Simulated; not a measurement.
Species: Ar. Configuration: [Ar] (the NIST ground configuration). All-electron calculation, non-relativistic Kohn-Sham, PBE, spin-unpolarised, spherical densities, point nucleus. Program: a radial shooting solver on a logarithmic mesh with Libxc functionals.

X-ray form factor f0, the Fourier transform of the density (f0(0) = 18):

| sin(theta)/lambda (1/angstrom) | f0 (electrons) |
|---|---|
| 0.05 | 17.532 |
| 0.1 | 16.289 |
| 0.15 | 14.641 |
| 0.2 | 12.951 |
| 0.25 | 11.449 |
| 0.3 | 10.226 |
| 0.4 | 8.556 |
| 0.5 | 7.559 |
| 0.6 | 6.850 |
| 0.8 | 5.610 |
| 1 | 4.434 |
| 1.25 | 3.232 |
| 1.5 | 2.415 |
| 2 | 1.608 |

The run behind this took 0.05 s of wall time on one thread of Arm Neoverse V2. The host was shared, so the time is rough.
